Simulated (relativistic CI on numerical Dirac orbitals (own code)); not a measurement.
## No LXXI: computed level list

Method of calculation: Dirac-Coulomb-Breit CI, separate exchange-only KLI orbitals for each configuration, model QED (radiative potential, 1s self-energy scaled to tabulated hydrogen-like ionisation energies), unscaled Slater integrals (own radial code, finite nucleus).

CI space (outside the closed core [Ar] 3d10): 4s2 4p2, 4s2 4p 4d, 4s 4p3, 4s2 4d2, 4p4, 4s2 4p 4f, 4s 4p2 4d, 4s2 4f2, 4s 4p2 4f, 4p2 4d2, 4s2 4d 4f, 4s 4p 4d2, 4p3 4d, 4p2 4f2, 4s 4p 4d 4f, 4p3 4f, 4s 4p 4f2, 4s2 4d 5s, 4s2 4p 5s, 4p2 4d 4f, 4s2 4f 5s, 4s2 4p 5p, 4s 4p 4d 5s, 4p3 5s, 4s2 4p 5d, 4s 4p2 5s, 4s 4p 4f 5s, 4s2 4p 5f, 4p2 4d 5s, 4s2 4p 5g, 4s 4p2 5p, 4s2 5s2, 4p2 4f 5s, 4s 4p2 5d, 4s2 4p 6s, 4s 4p2 5f. Levels of other configurations are missing.

The lowest level is 4s2 4p2 3P_0, with 68 % of that term; Hund's rules for 4s2 4p2 give 3P with J = 0, in agreement.

| No. | Configuration | Term | J | E (Ry) | % | Landé g | Lifetime (s) | jj configuration (%) |
| --- | --- | --- | --- | --- | --- | --- | --- | --- |
| 1 | 4s2 4p2 | 3P | 0 | 0.000 | 68 |  |  | 4p1/2^2 (100) |
| 2 | 4s2 4p2 | 3P | 1 | 40.160 | 100 | 1.490 | 1.08e-09 | 4p1/2 4p3/2 (100) |
| 3 | 4s2 4p2 | 1D | 2 | 40.638 | 66 | 1.158 | 6.63e-09 | 4p1/2 4p3/2 (100) |
| 4 | 4s 4p3 | 3P° | 2 | 53.328 | 48 | 1.505 | 1.31e-11 | 4s 4p3/2 (99) |
| 5 | 4s 4p3 | 1P° | 1 | 55.009 | 29 | 1.111 | 1.53e-13 | 4s 4p3/2 (94) |
| 6 | 4s2 4p 4d | 3F° | 2 | 58.954 | 75 | 0.752 | 1.76e-11 | 4p1/2 4d3/2 (100) |
| 7 | 4s2 4p 4d | 3D° | 1 | 61.342 | 48 | 0.844 | 4.32e-14 | 4p1/2 4d3/2 (94) |
| 8 | 4s2 4p 4d | 3P° | 2 | 68.037 | 47 | 1.282 | 6.35e-13 | 4p1/2 4d5/2 (99) |
| 9 | 4s2 4p 4d | 3F° | 3 | 68.174 | 48 | 1.102 | 8.05e-13 | 4p1/2 4d5/2 (99) |
| 10 | 4s 4p2 4d | 3D | 1 | 72.302 | 47 | 0.466 | 6.02e-12 | 4s 4p1/2^2 4d3/2 (100) |
| 11 | 4s 4p2 4d | 3D | 2 | 72.794 | 30 | 1.110 | 5.97e-12 | 4s 4p1/2^2 4d3/2 (99) |
| 12 | 4s 4p2 4d | 3D | 3 | 81.072 | 37 | 1.331 | 7.87e-13 | 4s 4p1/2^2 4d5/2 (98) |
| 13 | 4s2 4p2 | 3P | 2 | 81.179 | 65 | 1.316 | 1.46e-10 | 4p3/2^2 (99) |
| 14 | 4s 4p2 4d | 3F | 2 | 82.044 | 26 | 1.038 | 7.26e-13 | 4s 4p1/2^2 4d5/2 (98) |
| 15 | 4s2 4p2 | 1S | 0 | 82.266 | 67 |  | 2.20e-10 | 4p3/2^2 (99) |
| 16 | 4s2 4p 4f | 3G | 3 | 88.025 | 73 | 0.814 | 9.98e-13 | 4p1/2 4f5/2 (99) |
| 17 | 4s2 4p 4f | 3F | 2 | 88.823 | 45 | 0.877 | 1.03e-12 | 4p1/2 4f5/2 (99) |
| 18 | 4s2 4p 4f | 3D | 3 | 90.974 | 53 | 1.194 | 1.51e-12 | 4p1/2 4f7/2 (98) |
| 19 | 4s2 4p 4f | 3G | 4 | 91.011 | 42 | 1.075 | 1.97e-12 | 4p1/2 4f7/2 (100) |
| 20 | 4s 4p3 | 3D° | 2 | 92.856 | 49 | 1.548 | 3.65e-13 | 4s 4p1/2 4p3/2^2 (98) |
| 21 | 4s 4p3 | 3D° | 3 | 93.967 | 98 | 1.317 | 4.45e-13 | 4s 4p1/2 4p3/2^2 (98) |
| 22 | 4s 4p3 | 3P° | 0 | 94.595 | 95 |  | 2.04e-13 | 4s 4p1/2 4p3/2^2 (95) |
| 23 | 4s 4p3 | 3P° | 1 | 95.609 | 41 | 1.301 | 1.21e-13 | 4s 4p1/2 4p3/2^2 (95) |
| 24 | 4s 4p3 | 1D° | 2 | 95.698 | 70 | 1.084 | 8.64e-14 | 4s 4p1/2 4p3/2^2 (91) |
| 25 | 4s 4p3 | 3S° | 1 | 95.927 | 35 | 1.331 | 6.47e-14 | 4s 4p1/2 4p3/2^2 (99) |
| 26 | 4s2 4p 4d | 3D° | 2 | 101.110 | 46 | 1.031 | 5.13e-14 | 4p3/2 4d3/2 (87) |
| 27 | 4s2 4p 4d | 3F° | 3 | 101.249 | 49 | 1.071 | 7.47e-14 | 4p3/2 4d3/2 (98) |
| 28 | 4s2 4p 4d | 3P° | 0 | 101.336 | 94 |  | 6.09e-14 | 4p3/2 4d3/2 (94) |
| 29 | 4s2 4p 4d | 3P° | 1 | 101.349 | 53 | 1.089 | 5.72e-14 | 4p3/2 4d3/2 (95) |
| 30 | 4s 4p2 4f | 3F° | 2 | 101.501 | 43 | 0.664 | 3.84e-13 | 4s 4p1/2^2 4f5/2 (94) |
| 31 | 4s 4p2 4f | 3F° | 3 | 101.658 | 30 | 1.054 | 9.24e-13 | 4s 4p1/2^2 4f5/2 (98) |
| 32 | 4s 4p2 4f | 3F° | 4 | 104.146 | 39 | 1.248 | 1.74e-12 | 4s 4p1/2^2 4f7/2 (100) |
| 33 | 4s 4p2 4f | 3F° | 3 | 104.606 | 25 | 1.011 | 1.51e-12 | 4s 4p1/2^2 4f7/2 (98) |
| 34 | 4s2 4p 4d | 3F° | 4 | 107.679 | 99 | 1.239 | 3.82e-10 | 4p3/2 4d5/2 (99) |
| 35 | 4s2 4p 4d | 3P° | 2 | 108.383 | 43 | 1.218 | 1.02e-12 | 4p3/2 4d5/2 (98) |
| 36 | 4p4 | 3P | 2 | 108.778 | 57 | 1.301 | 1.09e-13 | 4p3/2^2 (85) |
| 37 | 4s2 4p 4d | 3D° | 3 | 109.726 | 65 | 1.211 | 3.61e-13 | 4p3/2 4d5/2 (98) |
| 38 | 4p4 | 1S | 0 | 109.757 | 53 |  | 1.13e-13 | 4p3/2^2 (82) |
| 39 | 4s2 4p 4d | 1P° | 1 | 110.134 | 62 | 1.071 | 5.46e-13 | 4p3/2 4d5/2 (98) |
| 40 | 4s 4p2 4d | 5D | 1 | 111.294 | 50 | 1.109 | 3.03e-12 | 4s 4p1/2 4p3/2 4d3/2 (100) |
| 41 | 4s 4p2 4d | 5D | 0 | 111.323 | 77 |  | 6.63e-13 | 4s 4p1/2 4p3/2 4d3/2 (90) |
| 42 | 4s 4p2 4d | 5F | 2 | 111.386 | 42 | 1.068 | 4.39e-13 | 4s 4p1/2 4p3/2 4d3/2 (93) |
| 43 | 4s 4p2 4d | 5F | 3 | 111.712 | 41 | 1.116 | 2.02e-12 | 4s 4p1/2 4p3/2 4d3/2 (99) |
| 44 | 4s 4p2 4d | 3G | 4 | 112.739 | 33 | 1.143 | 8.08e-12 | 4s 4p1/2 4p3/2 4d3/2 (97) |
| 45 | 4s 4p2 4d | 3F | 2 | 113.607 | 62 | 0.920 | 1.14e-13 | 4s 4p1/2 4p3/2 4d3/2 (95) |
| 46 | 4s 4p2 4d | 3D | 3 | 113.979 | 26 | 1.140 | 6.97e-14 | 4s 4p1/2 4p3/2 4d3/2 (98) |
| 47 | 4s 4p2 4d | 3D | 1 | 114.085 | 21 | 1.223 | 6.83e-14 | 4s 4p1/2 4p3/2 4d3/2 (99) |
| 48 | 4s 4p2 4d | 3D | 2 | 114.260 | 31 | 1.353 | 5.34e-14 | 4s 4p1/2 4p3/2 4d3/2 (95) |
| 49 | 4s 4p2 4d | 3D | 1 | 114.362 | 38 | 1.222 | 6.93e-14 | 4s 4p1/2 4p3/2 4d3/2 (99) |
| 50 | 4s 4p2 4d | 3G | 3 | 114.375 | 30 | 1.059 | 7.12e-14 | 4s 4p1/2 4p3/2 4d3/2 (98) |
| 51 | 4s 4p2 4d | 3D | 1 | 115.949 | 39 | 0.993 | 3.55e-14 | 4s 4p1/2 4p3/2 4d3/2 (98) |
| 52 | 4s 4p2 4d | 3F | 2 | 116.147 | 31 | 0.993 | 3.60e-14 | 4s 4p1/2 4p3/2 4d3/2 (90) |
| 53 | 4s 4p2 4d | 3P | 0 | 116.252 | 69 |  | 4.05e-14 | 4s 4p1/2 4p3/2 4d3/2 (82) |
| 54 | 4s 4p2 4d | 5D | 4 | 118.961 | 46 | 1.380 | 1.55e-11 | 4s 4p1/2 4p3/2 4d5/2 (99) |
| 55 | 4s 4p2 4d | 3G | 5 | 120.223 | 63 | 1.260 | 2.38e-11 | 4s 4p1/2 4p3/2 4d5/2 (99) |
| 56 | 4s 4p2 4d | 3P | 2 | 120.293 | 35 | 1.365 | 3.90e-13 | 4s 4p1/2 4p3/2 4d5/2 (98) |
| 57 | 4s 4p2 4d | 3F | 3 | 120.956 | 41 | 1.279 | 4.82e-13 | 4s 4p1/2 4p3/2 4d5/2 (98) |
| 58 | 4s2 4d2 | 3F | 2 | 121.047 | 59 | 0.815 | 3.11e-14 | 4d3/2^2 (85) |
| 59 | 4s 4p2 4d | 3D | 3 | 121.474 | 62 | 1.296 | 3.12e-13 | 4s 4p1/2 4p3/2 4d5/2 (98) |
| 60 | 4s 4p2 4d | 3P | 1 | 121.577 | 34 | 1.153 | 5.32e-13 | 4s 4p1/2 4p3/2 4d5/2 (97) |
| 61 | 4s 4p2 4d | 3F | 4 | 121.745 | 39 | 1.154 | 4.33e-13 | 4s 4p1/2 4p3/2 4d5/2 (96) |
| 62 | 4s 4p2 4d | 1D | 2 | 121.914 | 35 | 1.081 | 1.74e-13 | 4s 4p1/2 4p3/2 4d5/2 (90) |
| 63 | 4s2 4d2 | 3P | 0 | 122.197 | 57 |  | 2.87e-14 | 4d3/2^2 (89) |
| 64 | 4s 4p2 4d | 3D | 3 | 122.293 | 42 | 1.234 | 8.98e-14 | 4s 4p1/2 4p3/2 4d5/2 (97) |
| 65 | 4s 4p2 4d | 3F | 4 | 122.508 | 58 | 1.175 | 1.42e-13 | 4s 4p1/2 4p3/2 4d5/2 (94) |
| 66 | 4s 4p2 4d | 3D | 1 | 122.621 | 38 | 0.934 | 1.93e-13 | 4s 4p1/2 4p3/2 4d5/2 (96) |
| 67 | 4s 4p2 4d | 3S | 1 | 123.358 | 29 | 1.326 | 1.87e-13 | 4s 4p1/2 4p3/2 4d5/2 (97) |
| 68 | 4s 4p2 4d | 3P | 0 | 123.407 | 50 |  | 2.74e-13 | 4s 4p1/2 4p3/2 4d5/2 (94) |
| 69 | 4s 4p2 4d | 3D | 2 | 123.518 | 41 | 1.160 | 1.10e-13 | 4s 4p1/2 4p3/2 4d5/2 (94) |
| 70 | 4s 4p2 4d | 1F | 3 | 123.670 | 45 | 1.065 | 1.03e-13 | 4s 4p1/2 4p3/2 4d5/2 (95) |

Energies count from the lowest computed level; ° marks odd parity; lifetimes are radiative, by E1, M1, E2, M2 decay to levels of this space only. Filled j subshells are mostly left out of the jj labels.

The mean weight of the leading LS term, summed over parents, in these 70 levels is 50 %, and that of the leading jj configuration (from the same eigenvectors) 96 %, so jj coupling describes them better and the LS labels are nominal.

At this charge energies of transitions that change n are usually good to better than 1 %, and those within a shell (Δn = 0) to a few per cent.

LS names give the leading component of a level, which can be under half, so a name can repeat, a term be missing and a line seem to break the LS rules.

The calculation behind this needed 2.6 s (wall time) on one thread (processor not recorded).
